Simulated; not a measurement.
## Nudged elastic band run: CH$_{3}$FSSn

The input (input.yaml):

```yaml
crystal:
  periodic: [false, false, false]
  atoms:
    - { symbol: C, position_ang: [-0.822109, -0.0566, 0.398711] }
    - { symbol: S, position_ang: [-0.212752, -1.294052, -0.815265] }
    - { symbol: Sn, position_ang: [2.03313, -0.428004, -1.37835] }
    - { symbol: F, position_ang: [1.920105, 1.162006, -0.171317] }
    - { symbol: H, position_ang: [-0.057439, 0.727058, 0.567195] }
    - { symbol: H, position_ang: [-1.750971, 0.398325, 0.004024] }
    - { symbol: H, position_ang: [-1.048764, -0.576733, 1.349302] }
basis:
  gaussian: { orbitals: def2-SVP }
hamiltonian:
  xc: pbe
neb:
  order_check: false
  images: 7
  f_tol: 0.03
  max_iterations: 43
  final_atoms:
    - { symbol: C, position_ang: [-1.09322366, -0.09031164, 0.51668529] }
    - { symbol: S, position_ang: [0.09947447, -0.84471491, -0.66373105] }
    - { symbol: Sn, position_ang: [1.94415748, 0.78716287, -0.449011] }
    - { symbol: F, position_ang: [3.16857487, -0.09291062, -1.73424569] }
    - { symbol: H, position_ang: [-0.70846475, 0.83955492, 0.98671705] }
    - { symbol: H, position_ang: [-2.03007141, 0.15232281, -0.02084392] }
    - { symbol: H, position_ang: [-1.319247, -0.81910344, 1.31872931] }
  initial_path:
    images:
      - { positions_ang: [[-0.822109, -0.0566, 0.398711], [-0.212752, -1.294052, -0.815265], [2.03313, -0.428004, -1.37835], [1.920105, 1.162006, -0.171317], [-0.057439, 0.727058, 0.567195], [-1.750971, 0.398325, 0.004024], [-1.048764, -0.576733, 1.349302]] }
      - { positions_ang: [[-0.86714253, -0.08737162, 0.43408383], [-0.07825177, -1.26288919, -0.6282771], [1.87064419, -0.14944238, -1.33129852], [2.28307521, 0.97541813, -0.44233161], [-0.21250188, 0.70829558, 0.7171892], [-1.71393224, 0.3755885, -0.08277667], [-1.22069098, -0.62759903, 1.28771088]] }
      - { positions_ang: [[-0.91217607, -0.11814324, 0.46945666], [0.05624846, -1.23172637, -0.44128921], [1.70815839, 0.12911925, -1.28424704], [2.64604543, 0.78883026, -0.71334623], [-0.36756476, 0.68953316, 0.86718341], [-1.67689348, 0.352852, -0.16957734], [-1.39261796, -0.67846506, 1.22611975]] }
      - { positions_ang: [[-0.9572096, -0.14891485, 0.50482948], [0.19074869, -1.20056356, -0.25430131], [1.54567258, 0.40768087, -1.23719556], [3.00901564, 0.60224239, -0.98436084], [-0.52262765, 0.67077074, 1.01717761], [-1.63985472, 0.3301155, -0.25637801], [-1.56454494, -0.72933109, 1.16452863]] }
      - { positions_ang: [[-1.00224314, -0.17968647, 0.54020231], [0.32524891, -1.16940075, -0.06731341], [1.38318678, 0.68624249, -1.19014408], [3.37198585, 0.41565452, -1.25537546], [-0.67769053, 0.65200832, 1.16717182], [-1.60281595, 0.307379, -0.34317868], [-1.73647192, -0.78019712, 1.1029375]] }
      - { positions_ang: [[-1.02498827, -0.15734276, 0.53432306], [0.2688053, -1.08822929, -0.21641782], [1.52342945, 0.71147259, -1.00486081], [3.32113311, 0.28851323, -1.37509301], [-0.68538408, 0.69889497, 1.12205813], [-1.70962982, 0.26861495, -0.26259499], [-1.63216569, -0.7899237, 1.15688545]] }
      - { positions_ang: [[-1.0477334, -0.13499906, 0.5284438], [0.21236169, -1.00705783, -0.36552223], [1.66367213, 0.73670268, -0.81957754], [3.27028036, 0.16137195, -1.49481057], [-0.69307764, 0.74578162, 1.07694444], [-1.81644368, 0.22985091, -0.1820113], [-1.52785946, -0.79965028, 1.21083341]] }
      - { positions_ang: [[-1.07047853, -0.11265535, 0.52256454], [0.15591808, -0.92588637, -0.51462664], [1.8039148, 0.76193278, -0.63429427], [3.21942762, 0.03423066, -1.61452813], [-0.7007712, 0.79266827, 1.03183074], [-1.92325755, 0.19108686, -0.10142761], [-1.42355323, -0.80937686, 1.26478136]] }
      - { positions_ang: [[-1.09322366, -0.09031164, 0.51668529], [0.09947447, -0.84471491, -0.66373105], [1.94415748, 0.78716287, -0.449011], [3.16857487, -0.09291062, -1.73424569], [-0.70846475, 0.83955492, 0.98671705], [-2.03007141, 0.15232281, -0.02084392], [-1.319247, -0.81910344, 1.31872931]] }
```

Launched with:

```bash
$ dft run input.yaml --threads 1 --pin off --max-ram 2048MiB --backend cpu --events-out ev --progress --plain --runs-dir out
```

Output, in part (warnings, iteration lines, the closing report on the highest movable image, with atoms numbered from 0):

```
NEB end point (image 0): max|allowed force component| = 9.453e-3 eV/Å (the criterion of neb.relax_end_points is 1.000e-2)
NEB end point (image 8): max|allowed force component| = 2.355e-3 eV/Å (the criterion of neb.relax_end_points is 1.000e-2)
NEB iter   1: max|band force component| = 7.757e1 eV/Å  barrier→ = 21.9937 eV  barrier← = 21.8414 eV  Δτ_max = 0.2000 Å  (248 SCF iters)
NEB iter   2: max|band force component| = 4.293e1 eV/Å  barrier→ = 11.5249 eV  barrier← = 11.3727 eV  Δτ_max = 0.1988 Å  (238 SCF iters)
NEB iter   3: max|band force component| = 1.849e1 eV/Å  barrier→ = 4.9267 eV  barrier← = 4.7744 eV  Δτ_max = 0.1969 Å  (231 SCF iters)
NEB iter   4: max|band force component| = 9.489e0 eV/Å  barrier→ = 1.9799 eV  barrier← = 1.8276 eV  Δτ_max = 0.2000 Å  (233 SCF iters)
NEB iter   5: max|band force component| = 3.928e0 eV/Å  barrier→ = 0.8086 eV  barrier← = 0.6563 eV  Δτ_max = 0.2000 Å  (232 SCF iters)
NEB iter   6: max|band force component| = 1.719e0 eV/Å  barrier→ = 0.5145 eV  barrier← = 0.3622 eV  Δτ_max = 0.1970 Å  (224 SCF iters)
NEB iter   7: max|band force component| = 8.484e-1 eV/Å  barrier→ = 0.5361 eV  barrier← = 0.3839 eV  Δτ_max = 0.2000 Å  (216 SCF iters)
NEB iter   8: max|band force component| = 8.614e-1 eV/Å  barrier→ = 0.5150 eV  barrier← = 0.3627 eV  Δτ_max = 0.1004 Å  (233 SCF iters)
NEB iter   9: max|band force component| = 4.998e-1 eV/Å  barrier→ = 0.5169 eV  barrier← = 0.3646 eV  CI = image 3  Δτ_max = 0.0998 Å  (202 SCF iters)
NEB iter  10: max|band force component| = 3.573e-1 eV/Å  barrier→ = 0.5214 eV  barrier← = 0.3692 eV  CI = image 3  Δτ_max = 0.0518 Å  (206 SCF iters)
NEB iter  11: max|band force component| = 2.453e-1 eV/Å  barrier→ = 0.5203 eV  barrier← = 0.3681 eV  CI = image 3  Δτ_max = 0.0642 Å  (206 SCF iters)
NEB iter  12: max|band force component| = 9.169e-2 eV/Å  barrier→ = 0.5189 eV  barrier← = 0.3666 eV  CI = image 3  Δτ_max = 0.0811 Å  (204 SCF iters)
NEB iter  13: max|band force component| = 1.296e-1 eV/Å  barrier→ = 0.5173 eV  barrier← = 0.3650 eV  CI = image 3  Δτ_max = 0.0405 Å  (202 SCF iters)
NEB iter  14: max|band force component| = 8.200e-2 eV/Å  barrier→ = 0.5164 eV  barrier← = 0.3641 eV  CI = image 3  Δτ_max = 0.0405 Å  (199 SCF iters)
NEB iter  15: max|band force component| = 4.057e-2 eV/Å  barrier→ = 0.5156 eV  barrier← = 0.3633 eV  CI = image 3  Δτ_max = 0.0812 Å  (204 SCF iters)
NEB iter  16: max|band force component| = 7.470e-2 eV/Å  barrier→ = 0.5142 eV  barrier← = 0.3619 eV  CI = image 3  Δτ_max = 0.0406 Å  (201 SCF iters)
NEB iter  17: max|band force component| = 9.629e-2 eV/Å  barrier→ = 0.5137 eV  barrier← = 0.3614 eV  CI = image 3  Δτ_max = 0.0203 Å  (192 SCF iters)
NEB iter  18: max|band force component| = 3.468e-2 eV/Å  barrier→ = 0.5135 eV  barrier← = 0.3612 eV  CI = image 3  Δτ_max = 0.0405 Å  (194 SCF iters)
NEB iter  19: max|band force component| = 3.778e-2 eV/Å  barrier→ = 0.5133 eV  barrier← = 0.3610 eV  CI = image 3  Δτ_max = 0.0667 Å  (200 SCF iters)
NEB iter  20: max|band force component| = 2.149e-2 eV/Å  barrier→ = 0.5133 eV  barrier← = 0.3610 eV  CI = image 3  Δτ_max = 0.0000 Å  (379 SCF iters)
Total energy: -20455.97612971 eV, -751.7432572083 hartree
Atom 0 at    -0.834753    -0.123508     0.545760 Å, force     0.009187    -0.019642    -0.000300 eV/Å
Atom 1 at     0.310853    -1.457601    -0.028415 Å, force    -0.004097     0.005371     0.002955 eV/Å
Atom 2 at     1.221036     0.057515    -1.794835 Å, force     0.000087    -0.000007    -0.000620 eV/Å
Atom 3 at     2.641743     1.003523    -0.776274 Å, force    -0.000521    -0.000227     0.000116 eV/Å
Atom 4 at    -0.437948     0.365640     1.455896 Å, force    -0.001207     0.004343    -0.001004 eV/Å
Atom 5 at    -1.022804     0.669552    -0.217431 Å, force    -0.001919     0.008053    -0.000479 eV/Å
Atom 6 at    -1.816927    -0.583121     0.769600 Å, force    -0.001530     0.002110    -0.000667 eV/Å
Dipole moment:    -0.388121     0.123406    -0.396685 e Å
```

The forces met the threshold. A vibrational analysis at the climbing image gives one clearly imaginary mode, 94i cm⁻¹: a first-order saddle point.

Final band (atoms are numbered from 1 in the order of the input):

```csv
image,path coordinate (Å),energy (kcal/mol),dihedral C1–S2–Sn3–F4 (°)
0,0.00,0.0,0
1,0.99,1.2,3
2,1.99,4.9,31
3,2.98,11.8,86
4,3.80,9.0,124
5,4.62,4.6,158
6,5.43,4.1,-180
7,6.25,4.0,-178
8,7.07,3.5,180
```

Run time: 6.4 min on 1 thread of Intel(R) Xeon(R) Platinum 8259CL CPU @ 2.50GHz (Skylake/Cascade Lake) (shared host), peak memory 0.15 GiB.
